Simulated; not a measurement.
Two members of one family (Series Mo(N)X3), computed with an electronic-structure code in the gas phase; def2 core potentials for Mo, no spin–orbit coupling. Binding counts from free atoms in the multiplicity of their measured ground term, without zero-point energy. Names give formal oxidation states. The structures are stationary points that may keep the symmetry of their start. Remarks come from the PBE and PBE0 runs and from stability tests at other levels; not every state was tested.

First: MoN(NH2)3 (singlet, charge 0, PBE-D4/def2-SVP geometry).

```tsv
atom	x (Å)	y (Å)	z (Å)
Mo1	-0.310	0.077	0.117
N2	-1.813	0.448	0.685
N3	-0.402	-1.830	-0.323
H4	-1.227	-2.424	-0.208
H5	0.376	-2.381	-0.703
N6	0.898	0.488	1.603
H7	1.916	0.368	1.579
H8	0.610	0.851	2.515
N9	-0.068	1.236	-1.443
H10	0.772	1.257	-2.032
H11	-0.754	1.910	-1.791
```

```csv
level,HOMO (eV),LUMO (eV),gap (eV),binding per atom (eV)
PBE-D4/def2-SVP,-5.38,-1.37,4.00,3.91
revPBE-D4/def2-TZVP,-5.51,-1.55,3.96,3.77
r2SCAN-D4/def2-TZVP,-5.86,-1.55,4.31,3.65
PBE0-D4/def2-SVP,-6.71,-0.60,6.11,3.65
HSE06-D4/def2-TZVP,-6.47,-1.20,5.26,3.64
```

Metal–donor distances: 4 × N 1.65 to 1.96 Å. Remarks: restricted SCF unstable in HF.

Second: MoN(NMe2)3 (singlet, charge 0, PBE-D4/def2-SVP geometry).

```xyz
29

Mo   -0.452   -0.002   -0.545
N    -1.508   -0.012   -1.817
N    -1.120   -1.383    0.713
C    -0.434   -1.652    1.969
C    -2.290   -2.232    0.546
H    -1.100   -1.476    2.848
H     0.457   -1.000    2.096
H    -0.080   -2.710    2.026
H    -2.794   -2.008   -0.412
H    -2.008   -3.313    0.553
H    -3.021   -2.081    1.376
N    -0.531    1.834    0.203
C     0.285    2.214    1.349
C    -1.354    2.938   -0.264
H     0.972    3.058    1.101
H     0.915    1.370    1.701
H    -0.344    2.540    2.212
H    -1.962    2.627   -1.133
H    -2.042    3.298    0.540
H    -0.726    3.811   -0.566
N     1.321   -0.451   -1.316
C     1.626   -0.733   -2.711
C     2.508   -0.533   -0.476
H     2.377   -0.011   -3.115
H     0.711   -0.668   -3.327
H     2.061   -1.755   -2.830
H     2.271   -0.322    0.588
H     2.972   -1.549   -0.517
H     3.288    0.200   -0.793
```

Question: Estimate the same table for the second.

Answer: 
| level | HOMO (eV) | LUMO (eV) | gap (eV) | binding per atom (eV) |
| --- | --- | --- | --- | --- |
| PBE-D4/def2-SVP | -4.60 | -1.37 | 3.23 | 4.16 |
| revPBE-D4/def2-TZVP | -4.64 | -1.44 | 3.21 | 4.02 |
| r2SCAN-D4/def2-TZVP | -4.89 | -1.42 | 3.47 | 3.98 |
| PBE0-D4/def2-SVP | -5.75 | -0.64 | 5.11 | 4.03 |
| HSE06-D4/def2-TZVP | -5.43 | -1.13 | 4.30 | 3.99 |

Metal–donor distances: 4 × N 1.65 to 1.98 Å. Remarks: restricted SCF unstable in HF.

Cost: 19 timed runs behind this (inputs of 11 to 29 atoms) needed 1.4 to 86 s of wall time each (median 5.5 s), on 2 threads of AMD EPYC 7R13 or Intel Xeon 6975P-C, plus one NVIDIA H100 GPU for 10 of the runs. Among them: PBE-D4/def2-SVP single point (2 runs), 1.4 to 5 s each on 2 threads, plus one NVIDIA H100 GPU for one of the runs; PBE0-D4/def2-TZVP single point (2 runs), 3.9 to 8.5 s each on 2 threads, plus one NVIDIA H100 GPU for one of the runs; r2SCAN-D4/def2-TZVP single point (5 runs), 4.1 to 17 s each on 2 threads, plus one NVIDIA H100 GPU for 2 of the runs; PBE-D4/def2-SVP relaxation (2 runs), 5.5 to 86 s each on 2 threads, plus one NVIDIA H100 GPU for one of the runs. The times give a sense of scale, and aren't a controlled comparison. The hosts and some GPUs were shared, and the program was a development build.
